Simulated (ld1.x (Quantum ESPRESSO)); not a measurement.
# Si (Z = 14): TM pseudisation with PBE, scalar-relativistic reference atom.

ld1.x (Quantum ESPRESSO) 7.5 was run on this input:

```
&input
   title='Si', zed=14., rel=1, dft='PBE', iswitch=3,
   config='[Ne] 3s2 3p0',
   nld=2, rlderiv=2.25, eminld=-4.0, emaxld=5.0, deld=0.02
 /
 &inputp
   pseudotype=2, tm=.true., lloc=0,
   nlcc=.true., new_core_ps=.true., rcore=1.50,
   file_pseudopw='Si.UPF', file_wfcaegen='ae.wfc', file_wfcncgen='nc.wfc', file_beta='beta', file_chi='chi'
 /
2
3P  2  1   0.00   0.00  2.05  2.05  0.0
3S  1  0   2.00   0.00  1.50  1.50  0.0
 &test
   configts(1)='3s2 3p0'
 /
```

Command:

```bash
ld1.x < Si.in > Si.out
```

Output (shortened: banner, matrices, multipoles, cross overlaps and the repeated all-electron block are left out):

```
Program LD1 v.7.5
     --------------------------- All-electron run ----------------------------

     Si
     scalar relativistic calculation

     atomic number is 14.00
     dft =PBE   lsd =0 sic =0 latt =0  beta=0.20 tr2=1.0E-14
     Exchange-correlation= PBE
                           (   1   4   3   4   0   0   0)
     mesh =1141 r(mesh) = 100.57892 a.u. xmin = -7.00 dx = 0.01250
     1 Ry =  13.60569312 eV, c = 137.03599908

     n l     nl                  e(Ry)          e(Ha)          e(eV)
     1 0     1S 1( 2.00)      -132.8739       -66.4370     -1807.8422
     2 0     2S 1( 2.00)       -11.8188        -5.9094      -160.8036
     2 1     2P 1( 6.00)        -8.5927        -4.2964      -116.9098
     3 0     3S 1( 2.00)        -2.0973        -1.0487       -28.5359
     3 1     3P 1( 0.00)        -1.5070        -0.7535       -20.5040

     final scf error:  2.4E-15 reached in  24 iterations

     Etot =    -577.930541 Ry,    -288.965270 Ha,   -7863.145587 eV

     Ekin =     579.445667 Ry,     289.722833 Ha,    7883.759920 eV
     Encl =   -1361.584152 Ry,    -680.792076 Ha,  -18525.296135 eV
     Eh   =     244.489563 Ry,     122.244782 Ha,    3326.449972 eV
     Exc  =     -40.281619 Ry,     -20.140809 Ha,    -548.059345 eV

     normalization and overlap integrals

     s(1S/1S) =  1.000000  <r> =   0.1113  <r2> =    0.0167  r(max) =   0.0723
     s(2S/2S) =  1.000000  <r> =   0.5672  <r2> =    0.3844  r(max) =   0.4543
     s(2P/2P) =  1.000000  <r> =   0.5362  <r2> =    0.3626  r(max) =   0.3861
     s(3S/3S) =  1.000000  <r> =   1.9514  <r2> =    4.3633  r(max) =   1.6878
     s(3P/3P) =  1.000000  <r> =   2.2340  <r2> =    5.7808  r(max) =   1.9126

     ------------------------ End of All-electron run ------------------------

     --------------------- Generating NC pseudopotential ---------------------

      Generating local pot.: lloc=0, matching radius rcloc =   1.5000

      Computing core charge for nlcc:

       r > 1.51 : true rho core
      Core charge pseudized with two Bessel functions
      Integrated core pseudo-charge :   1.49

      Wfc   3P  rcut= 2.036  Using Troullier-Martins method

     ------------------- End of pseudopotential generation -------------------

     Computing logarithmic derivative in   2.23605
     Computing logarithmic derivative in   2.23605
     Computing the partial wave expansion
       no projector for channel:   0
     R is outside the sphere for l=    1 j= 0.00

     ---------------------- Testing the pseudopotential ----------------------

     Si
     scalar relativistic calculation

     atomic number is 14.00   valence charge is  4.00
     dft =PBE   lsd =0 sic =0 latt =0  beta=0.20 tr2=1.0E-14
     mesh =1141 r(mesh) = 100.57892 xmin = -7.00 dx = 0.01250

     n l     nl             e AE (Ry)        e PS (Ry)    De AE-PS (Ry)
     1 0     3S   1( 2.00)       -2.09735       -2.09735        0.00000
     2 1     3P   1( 0.00)       -1.50702       -1.50702        0.00000

     eps = 5.9E-15  iter =  9

     Etot =    -577.930541 Ry,    -288.965270 Ha,   -7863.145587 eV
     Etotps =    -7.323893 Ry,      -3.661947 Ha,     -99.646646 eV

     Ekin =       1.293083 Ry,       0.646541 Ha,      17.593285 eV
     Encl =      -7.753373 Ry,      -3.876687 Ha,    -105.490016 eV
     Ehrt =       1.836604 Ry,       0.918302 Ha,      24.988264 eV
     Ecxc =      -2.700206 Ry,      -1.350103 Ha,     -36.738178 eV
     (Ecc =      -1.526230 Ry,      -0.763115 Ha,     -20.765412 eV)

     ---------------------- End of pseudopotential test ----------------------
```

Generation and configuration tests took about 3.1 s on one core of a shared server CPU.

Transferability test of the new file with ld1.x, input:

```
&input
   title='Si', zed=14., rel=1, dft='PBE', iswitch=2,
   config='[Ne] 3s2 3p0'
 /
 &test
   file_pseudo='Si.UPF', nconf=8,
   configts(1)='3s2 3p0',
   configts(2)='3s2 3p2',
   configts(3)='3s2 3p1',
   configts(4)='3s1 3p0',
   configts(5)='3s2 3p2.3',
   configts(6)='3s1 3p2',
   configts(7)='3s1 3p3',
   configts(8)='3s2 3p1.5'
 /
```

```bash
ld1.x < Si.test.in > Si.test.out
```

Pseudopotential blocks of its output, shortened (energy terms left out):

```
     ---------------------- Testing the pseudopotential ----------------------

     n l     nl             e AE (Ry)        e PS (Ry)    De AE-PS (Ry)
     1 0     3S   1( 2.00)       -2.09735       -2.09735        0.00000
     2 1     3P   1( 0.00)       -1.50702       -1.50702        0.00000

     eps = 5.7E-15  iter =  9

     Etot =    -577.930541 Ry,    -288.965270 Ha,   -7863.145587 eV
     Etotps =    -7.323893 Ry,      -3.661947 Ha,     -99.646646 eV

     ---------------------- End of pseudopotential test ----------------------

          ---------------------- Testing the pseudopotential ----------------------

     n l     nl             e AE (Ry)        e PS (Ry)    De AE-PS (Ry)
     1 0     3S   1( 2.00)       -0.79473       -0.79643        0.00170
     2 1     3P   1( 2.00)       -0.29996       -0.30090        0.00094

     eps = 8.4E-15  iter = 12

     Etot =    -579.674871 Ry,    -289.837436 Ha,   -7886.878406 eV
     Etotps =    -9.070371 Ry,      -4.535186 Ha,    -123.408689 eV
     dEtot_ae =      -1.744330 Ry
     dEtot_ps =      -1.746478 Ry,   Delta E=       0.002148 Ry

     ---------------------- End of pseudopotential test ----------------------

          ---------------------- Testing the pseudopotential ----------------------

     n l     nl             e AE (Ry)        e PS (Ry)    De AE-PS (Ry)
     1 0     3S   1( 2.00)       -1.39899       -1.40080        0.00181
     2 1     3P   1( 1.00)       -0.85670       -0.85801        0.00132

     eps = 7.0E-15  iter = 15

     Etot =    -579.105988 Ry,    -289.552994 Ha,   -7879.138356 eV
     Etotps =    -8.500238 Ry,      -4.250119 Ha,    -115.651632 eV
     dEtot_ae =      -1.175447 Ry
     dEtot_ps =      -1.176345 Ry,   Delta E=       0.000898 Ry

     ---------------------- End of pseudopotential test ----------------------

          ---------------------- Testing the pseudopotential ----------------------

     n l     nl             e AE (Ry)        e PS (Ry)    De AE-PS (Ry)
     1 0     3S   1( 1.00)       -2.90231       -2.89492       -0.00739  !
     2 1     3P   1( 0.00)       -2.26278       -2.25668       -0.00609  !

     eps = 3.0E-16  iter =  6

     Etot =    -575.433693 Ry,    -287.716847 Ha,   -7829.174246 eV
     Etotps =    -4.829947 Ry,      -2.414974 Ha,     -65.714781 eV
     dEtot_ae =       2.496848 Ry
     dEtot_ps =       2.493946 Ry,   Delta E=       0.002901 Ry

     ---------------------- End of pseudopotential test ----------------------

          ---------------------- Testing the pseudopotential ----------------------

     n l     nl             e AE (Ry)        e PS (Ry)    De AE-PS (Ry)
     1 0     3S   1( 2.00)       -0.63967       -0.64112        0.00145
     2 1     3P   1( 2.30)       -0.15822       -0.15887        0.00064

     eps = 8.8E-15  iter = 13

     Etot =    -579.743236 Ry,    -289.871618 Ha,   -7887.808558 eV
     Etotps =    -9.138979 Ry,      -4.569489 Ha,    -124.342143 eV
     dEtot_ae =      -1.812695 Ry
     dEtot_ps =      -1.815086 Ry,   Delta E=       0.002391 Ry

     ---------------------- End of pseudopotential test ----------------------

          ---------------------- Testing the pseudopotential ----------------------

     n l     nl             e AE (Ry)        e PS (Ry)    De AE-PS (Ry)
     1 0     3S   1( 1.00)       -1.45287       -1.45433        0.00146
     2 1     3P   1( 2.00)       -0.90305       -0.90398        0.00093

     eps = 6.8E-17  iter =  9

     Etot =    -578.559852 Ry,    -289.279926 Ha,   -7871.707806 eV
     Etotps =    -7.953575 Ry,      -3.976787 Ha,    -108.213895 eV
     dEtot_ae =      -0.629312 Ry
     dEtot_ps =      -0.629681 Ry,   Delta E=       0.000370 Ry

     ---------------------- End of pseudopotential test ----------------------

          ---------------------- Testing the pseudopotential ----------------------

     n l     nl             e AE (Ry)        e PS (Ry)    De AE-PS (Ry)
     1 0     3S   1( 1.00)       -0.84977       -0.85135        0.00159
     2 1     3P   1( 3.00)       -0.34314       -0.34392        0.00078

     eps = 8.4E-15  iter = 10

     Etot =    -579.174028 Ry,    -289.587014 Ha,   -7880.064086 eV
     Etotps =    -8.568724 Ry,      -4.284362 Ha,    -116.583436 eV
     dEtot_ae =      -1.243487 Ry
     dEtot_ps =      -1.244831 Ry,   Delta E=       0.001344 Ry

     ---------------------- End of pseudopotential test ----------------------

          ---------------------- Testing the pseudopotential ----------------------

     n l     nl             e AE (Ry)        e PS (Ry)    De AE-PS (Ry)
     1 0     3S   1( 2.00)       -1.08246       -1.08439        0.00193
     2 1     3P   1( 1.50)       -0.56422       -0.56549        0.00127

     eps = 1.2E-16  iter =  9

     Etot =    -579.460145 Ry,    -289.730073 Ha,   -7883.956911 eV
     Etotps =    -8.855073 Ry,      -4.427537 Ha,    -120.479413 eV
     dEtot_ae =      -1.529604 Ry
     dEtot_ps =      -1.531180 Ry,   Delta E=       0.001576 Ry

     ---------------------- End of pseudopotential test ----------------------
```
